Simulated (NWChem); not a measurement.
System: InH₄O₃Cl; SMILES of its parts O.[Cl][In]([OH])[OH]

```xyz
9

In     0.1852     0.0517     0.0000
Cl    -0.2757    -2.2668     0.0000
O      0.5974     1.1349     1.6758
H      0.6326     0.5685     2.4701
O      0.5974     1.1349    -1.6758
H      0.6326     0.5685    -2.4701
O     -1.6055     1.5842     0.0000
H     -1.1833     2.0177    -0.7823
H     -1.1833     2.0177     0.7823
```
Atoms are numbered in this order, from 1.

Program: NWChem. Geometry: optimised at PBE-D3(BJ)/def2-SVP (def2 core potentials past Kr). Not confirmed as a minimum by frequencies.

Task: What does the run give for PBE0/3-21G, non-relativistic? Quantities: highest occupied level (eV); orbital gap (eV); dipole (D).

Result: 
```yaml
highest occupied level (eV): -7.77
orbital gap (eV): 6.07
dipole (D): 1.78
```
